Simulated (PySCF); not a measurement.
**Dipole response of Fr⁺ (francium, charge +1)**

[Rn], closed-shell 1S. Computed with PySCF 2.14 in aug-cc-pwCVTZ-X2C, with scalar relativity by spin-free X2C-1e. Coupled (time-dependent) response in atomic units; α is the mean over directions.

```tsv
method	mean α (bohr³)	C₆ (like pair)	S(−4)
UHF	19.55	197.6	50.39
```

S(−4) is the Cauchy moment in α(ω) = α(0) + S(−4) ω² + …

α(iu) at UHF:

```json
{"u (hartree)": "0", "α(iu) (bohr³)": "19.55"}
{"u (hartree)": "0.0500", "α(iu) (bohr³)": "19.43"}
{"u (hartree)": "0.100", "α(iu) (bohr³)": "19.06"}
{"u (hartree)": "0.200", "α(iu) (bohr³)": "17.76"}
{"u (hartree)": "0.300", "α(iu) (bohr³)": "15.99"}
{"u (hartree)": "0.500", "α(iu) (bohr³)": "12.32"}
{"u (hartree)": "0.750", "α(iu) (bohr³)": "8.771"}
{"u (hartree)": "1.00", "α(iu) (bohr³)": "6.434"}
{"u (hartree)": "1.50", "α(iu) (bohr³)": "3.881"}
{"u (hartree)": "2.00", "α(iu) (bohr³)": "2.632"}
{"u (hartree)": "3.00", "α(iu) (bohr³)": "1.478"}
{"u (hartree)": "5.00", "α(iu) (bohr³)": "0.6681"}
```

A single London oscillator, α(iu) = α/(1 + u²/ω²), gives C₆ = (3/4) ω α². Matching the computed C₆ needs ω = 4 × 197.6 / (3 × 19.55²) = 0.689 hartree.

For an ion, C₆ is the dispersion term alone; charge-induced terms of lower order in 1/R come first.

Spin-orbit coupling, which splits the p, d and f shells strongly at this Z, is absent.
